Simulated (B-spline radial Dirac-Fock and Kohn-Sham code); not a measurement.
In the model described below, an M3 (3p3/2) vacancy in einsteinium as Es⁵⁺, [Rn] 5f8, lives for 0.056 fs, which corresponds to a natural width of 11.8 eV. Out of 1000 such holes, about 19 decay by emitting a photon, 738 by a Coster-Kronig transition that moves the hole within the M shell, and the rest by ordinary Auger emission. The strongest X-ray line is Mγ (M3-N5) at 4299.8 eV, with 53 % of the radiative rate. The strongest electron group is M3-M5N7 near 221 eV, with 30 % of the non-radiative rate. The Coster-Kronig yields by final subshell (the deeper hole where both stay in the shell) are M4 0.034, M5 0.704. Independent-particle models tend to overestimate Coster-Kronig rates.

Model: independent-particle radiative and Coulomb Auger rates from relativistic LDA hole-state orbitals, with Dirac-Fock energies. Program: a B-spline atomic structure program.

Values without a named source are computed, but for edge energies of neutral atoms, which are taken from tables.
